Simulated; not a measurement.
The gradient vanishes at this geometry of AsH3.

```xyz
4

As     0.0000     0.0000     0.0000
H      1.4783     0.0000     0.0000
H     -0.7392     1.2803     0.0000
H     -0.7392    -1.2803     0.0000
```
Charge 0, spin multiplicity 1.

Task: Is this stationary point a minimum or a saddle point for PBE-D3(BJ)/def2-TZVP, restricted as run? Give the evidence from the Hessian.

Result: First-order saddle, 1082i cm⁻¹. Harmonic wavenumbers (cm⁻¹): 1082i, 871, 871, 2357, 2426, 2426. The lowest imaginary mode moves mainly H2, H3, H4. Stepping along it and relaxing lowers the energy by 39.9 kcal/mol: the bonds are kept, in a shape that is pyramidal, angles summing to 273° (that point against this one: As–H 1.54 against 1.48 Å; sorted bond angles differing by up to 29°), and the point group is then C3v (minimum). The finite-difference Hessian keeps the D3 coordination weights fixed.
